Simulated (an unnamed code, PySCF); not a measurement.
C$_{2}$H$_{7}$NSi, singlet, at a GFN2-xTB geometry. Base run: CASSCF(4,6)/6-31G in PySCF.

PySCF was given this input:
```python
from pyscf import gto, scf, mcscf
import numpy

mol = gto.Mole()
mol.atom = '''
    Si   -1.20060054    0.24598305    0.79632468
    H    -1.90415129    1.08316544   -0.22120245
    N     0.21521714   -0.05197327   -0.12587452
    C     1.28167443   -0.85077954    0.40953072
    C     0.50714991    0.41817331   -1.45443859
    H     1.46595937   -1.73090507   -0.21943047
    H     2.21484640   -0.27562277    0.46011572
    H     1.02368426   -1.18596328    1.41165900
    H     1.41722670    1.03109136   -1.45789010
    H     0.66789263   -0.42505966   -2.13784195
    H    -0.31651644    1.01898152   -1.83338634
'''
mol.basis = '6-31g'
mol.verbose = 4
mol.build()

mf = scf.RHF(mol)
mf.kernel()
mc = mcscf.CASSCF(mf, 6, 4)
mc.fix_spin_(ss=0.0)
mc.kernel()
occ = numpy.linalg.eigvalsh(mc.fcisolver.make_rdm1(mc.ci, mc.ncas, mc.nelecas))[::-1]
ss = mc.fcisolver.spin_square(mc.ci, mc.ncas, mc.nelecas)[0]
print('natural occupations', occ.round(4), ' <S^2>', round(ss, 4))
```

Programs used: unnamed code, PySCF; a row that names a program was run with it.

The base run was repeated with changes; each row names its change, and settings that it needs were set with it.

```
change                                                ΔE vs base (mEh)            natural occupations  <S^2> of the state        outcome
----------------------------------------------------  ----------------  -----------------------------  ------------------  -------------
base                                                             0.000  1.98 1.96 0.04 0.02 0.00 0.00                0.00      converged
code = unnamed; correction = SC-NEVPT2, all electrons                 ?                              -                   -      converged
solver = newton                                                 -1.329  1.98 1.95 0.04 0.02 0.00 0.00                0.00      converged
active space = 8 electrons, 7 orbitals                               -                              -                   -  not converged
conv_tol = 1e-5                                                  0.000  1.98 1.96 0.04 0.02 0.00 0.00                0.00      converged
active space = 8 electrons, 8 orbitals                               ?                              ?                0.00      converged
state_average = 2 states                                             ?                              -                   -      converged
code = unnamed                                                   -1.312                              -                   -      converged
orbitals = fixed (CASCI)                                        39.652  1.99 1.98 0.02 0.01 0.00 0.00                0.00      converged
correction = SC-NEVPT2                                          -294.5  1.98 1.96 0.04 0.02 0.00 0.00                0.00      converged
active space = 2 electrons, 2 orbitals                          39.709                      1.97 0.03                0.00      converged
```

Question: Complete the blanks.

Answer: 
- code = unnamed; correction = SC-NEVPT2, all electrons, ΔE vs base (mEh): -291.4
- active space = 8 electrons, 8 orbitals, ΔE vs base (mEh): -44.596
- active space = 8 electrons, 8 orbitals, natural occupations: 1.98 1.98 1.98 1.97 0.03 0.02 0.02 0.02
- state_average = 2 states, ΔE vs base (mEh): 19.423

Active orbitals are taken around the Fermi level unless the row says otherwise; CASSCF can end in different local minima, and two programs can end on different orbitals. State-averaged rows give the lowest state.
